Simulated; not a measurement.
Two isomers of CH9BSiSn: A = `[BH2][SnH]([CH3])[SiH3]`, B = `[SiH3]B[CH2][SnH3]`.

Program: an electronic-structure code. Geometries: PBE0-D4/def2-TZVP. ΔE: electronic, gas phase. CBS: MP2 limit from def2 TZ/QZ plus the TZ coupled-cluster correction, frozen cores. DFT in def2-TZVPP. B3LYP here is the variant with VWN-RPA as its local correlation; programs differ in this. def2 core potentials past Kr. For Sn outer-core shells are correlated without core-valence functions, which leaves a few kJ/mol of doubt a bond. One conformer a species, not always the lowest.

A:

Z-matrix (Å, degrees):
```
Sn
C 1 2.152
Si 1 2.577 2 107.6
B 1 2.236 2 113.8 3 -118.9
H 1 1.716 2 108.2 3 115.3
H 2 1.090 1 110.0 3 -176.4
H 2 1.090 1 110.0 3 -56.4
H 2 1.090 1 109.8 3 63.7
H 3 1.489 1 110.2 2 -61.8
H 3 1.488 1 111.5 2 178.0
H 3 1.488 1 110.3 2 57.5
H 4 1.195 1 120.8 2 29.1
H 4 1.194 1 121.0 2 -154.3
```

B:

Z-matrix (Å, degrees):
```
Sn
B 1 2.725
C 1 2.219 2 33.7
H 1 1.702 2 117.9 3 77.8
H 1 1.702 2 122.6 3 -68.9
H 1 1.705 2 79.3 3 -175.4
Si 2 2.017 1 108.4 3 116.9
H 2 1.202 1 103.4 3 -115.9
H 3 1.090 1 102.9 2 -121.6
H 3 1.090 1 103.0 2 121.3
H 7 1.490 2 113.4 1 78.7
H 7 1.493 2 109.0 1 -162.0
H 7 1.494 2 112.3 1 -43.5
```

Task: Which is lower in electronic energy at CCSD(T)/CBS, and by how much? (Best estimate.)

Result: Computed: B, by 0.9 kcal/mol.

Task: Give E(B) − E(A) in kcal/mol with r2SCAN-D4, B3LYP-D4, HF/def2-TZVPP, CCSD/def2-TZVPP, PBE0-D4, B2PLYP, B3LYP. (Estimate.)

Result: Computed: r2SCAN-D4 -2.8, B3LYP-D4 -1.6, HF/def2-TZVPP 1.8, CCSD/def2-TZVPP -1.1, PBE0-D4 -2.3, B2PLYP -0.8, B3LYP -0.3. The order is the other way round with HF/def2-TZVPP.

Largest T1 diagnostic: 0.013.

The D4 term adds −1.3 kcal/mol with B3LYP and −0.6 kcal/mol with PBE0; it sums over pairs of atoms, weighted by their polarisabilities, and B3LYP, whose exchange is more repulsive, gets the larger term. In def2-TZVPP, CCSD(T) changes the Hartree–Fock value by −3.8 kcal/mol (the triples alone add −0.9 kcal/mol) and MP2 changes it by −3.3 kcal/mol.

Wall times of runs on species here (13 atoms): PBE0-D4/def2-TZVPP single point (2 runs), 2.9 to 3.3 s each; r2SCAN-D4/def2-TZVPP single point (2 runs), 3.5 to 3.9 s each; B3LYP-D4/def2-TZVPP single point (2 runs), 4.5 to 5 s each; PBE0-D4/def2-TZVP relaxation (2 runs), 21 to 94 s each; CCSD(T)/def2-TZVPP single point (2 runs), 2.4 to 2.7 min each; PBE0-D4/def2-TZVP vibrational analysis, 3.9 min. They ran on 4 threads of Intel Xeon Platinum 8488C or Intel Xeon Platinum 8559C (where recorded). Some hosts were shared, so the times are rough. The program was a development build.
